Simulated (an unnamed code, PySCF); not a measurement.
Molecule: C3H4Cl (charge 0, doublet). SMILES: C=[C]CCl
Structure (B3LYP-D3(BJ)/def2-TZVP (unnamed code) minimum search):
```
C
C 1 1.2994
H 2 1.0847 1 122.31
H 2 1.0906 3 116.89 1 -180.00
C 1 1.4395 2 145.55 3 -180.00
H 5 1.0879 1 112.38 2 117.89
H 5 1.0879 6 109.62 1 -125.73
Cl 5 1.8564 6 105.03 7 -112.38
```
Charge 0, spin multiplicity 2.

Unscaled harmonic wavenumbers (cm⁻¹) in rising order, each level at the stationary point that it reaches from this structure (no distance between atoms moves by over 0.3 Å); the order of modes can differ between levels, and a negative number is imaginary. B3LYP-D3(BJ)/def2-TZVP (PySCF, at the structure above): 158, 216, 442, 444, 561, 899, 914, 930, 979, 1173, 1243, 1412, 1467, 1790, 3066, 3083, 3132, 3164.

HF/3-21G (unnamed code): 158, 190, 466, 519, 581, 920, 978, 1005, 1140, 1284, 1359, 1565, 1628, 1694, 3277, 3297, 3365, 3367. Zero-point energy 38.3 against 35.8 kcal/mol; where all levels lie over 400 cm⁻¹, the wavenumbers are on average 1.077 times those of B3LYP-D3(BJ)/def2-TZVP.

HF/6-31G* (unnamed code): 151, 200, 504, 509, 735, 945, 955, 1014, 1113, 1308, 1431, 1539, 1624, 1699, 3282, 3298, 3337, 3389. Zero-point energy 38.6 against 35.8 kcal/mol; where all levels lie over 400 cm⁻¹, the wavenumbers are on average 1.101 times those of B3LYP-D3(BJ)/def2-TZVP.

B3LYP/6-31G* (unnamed code): 147, 209, 435, 437, 547, 889, 926, 934, 986, 1188, 1267, 1435, 1493, 1811, 3093, 3101, 3153, 3186. Zero-point energy 36.1 against 35.8 kcal/mol; where all levels lie over 400 cm⁻¹, the wavenumbers are on average 1.004 times those of B3LYP-D3(BJ)/def2-TZVP.
